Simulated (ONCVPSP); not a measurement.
Pseudopotential generation for thallium (Tl): ONCV, PBE, fully relativistic.

Input for ONCVPSP 4.0.1:

```
# ATOM AND REFERENCE CONFIGURATION
# atsym  z   nc   nv     iexc    psfile
  Tl 81.00   12    3        4      upf
#
#   n    l    f
    1    0    2.00
    2    0    2.00
    2    1    6.00
    3    0    2.00
    3    1    6.00
    3    2   10.00
    4    0    2.00
    4    1    6.00
    4    2   10.00
    4    3   14.00
    5    0    2.00
    5    1    6.00
    5    2   10.00
    6    0    1.50
    6    1    1.50
#
# PSEUDOPOTENTIAL AND OPTIMIZATION
# lmax
    2
#
#   l,   rc,      ep,       ncon, nbas, qcut
    0    2.15    0.00    4    7    3.50
    1    3.05    0.00    4    8    2.90
    2    1.35    0.00    5    9    6.30
#
# LOCAL POTENTIAL
# lloc, lpopt,  rc(5),   dvloc0
    4    5    0.95    0.00
#
# VANDERBILT-KLEINMAN-BYLANDER PROJECTORs
# l, nproj, debl
    0    1    0.90
    1    2    1.00
    2    1    3.20
#
# MODEL CORE CHARGE
# icmod, fcfact, rcfact
    3    4.50    1.75
#
# LOG DERIVATIVE ANALYSIS
# epsh1, epsh2, depsh
   -2.00    5.00    0.02
#
# OUTPUT GRID
# rlmax, drl
    6.00    0.01
#
# TEST CONFIGURATIONS
# ncnf
    4
# nvcnf
#   n    l    f
    3
    5    2   10.00
    6    0    2.00
    6    1    1.00
#
    3
    5    2   10.00
    6    0    2.00
    6    1    0.00
#
    3
    5    2   10.00
    6    0    1.00
    6    1    0.00
#
    3
    5    2   10.00
    6    0    1.00
    6    1    1.00
#
```

Command:

```bash
oncvpspr.x < Tl.dat > Tl.out
```

Output (shortened: citation, most of the input echo, consistency checks and plot data are left out):

```
ONCVPSP  (Optimized Norm-Conservinng Vanderbilt PSeudopotential)
relativistic version 4.0.1

#   n    l    f        energy (Ha)
    1    0    2.00    -3.1417514D+03
    2    0    2.00    -5.5892093D+02
    2    1    6.00    -4.6049009D+02    -5.3641463D+02
    3    0    2.00    -1.3341836D+02
    3    1    6.00    -1.0641208D+02    -1.2329187D+02
    3    2   10.00    -8.6143185D+01    -8.9746977D+01
    4    0    2.00    -2.9803515D+01
    4    1    6.00    -2.1340312D+01    -2.5443994D+01
    4    2   10.00    -1.3472830D+01    -1.4238241D+01
    4    3   14.00    -4.1371681D+00    -4.3061588D+00
    5    0    2.00    -4.8358395D+00
    5    1    6.00    -2.6316139D+00    -3.3745180D+00
    5    2   10.00    -5.6966348D-01    -6.5077737D-01
    6    0    1.50    -3.7330766D-01
    6    1    1.50    -9.1758681D-02    -1.3297990D-01

Reference configufation results
  iterations    24
  all-electron total energy (Ha)   -2.02887275D+04

Begin loop to  construct optimized pseudo wave functions
and semi-local pseudopoentials for all angular momenta

Calculating optimized projector #   1

 for l=   0

    Fraction of norm inside rc  0.409330
    Optimizing pswf for qcut=   3.51 a_B^-1,  ecut=   6.16 Ha
    Residual kinetic energy error=  7.46D-04 Ha
 ERROR pspot:  first pseudo wave function has node,          program will stop
 ERROR pspot: try changing psp parameters for this l
```

The run stopped because the optimised pseudo-wave of the first projector has a node, so the radial equation cannot be inverted for a potential.

The run took about 0.39 s on one core of a shared server CPU.
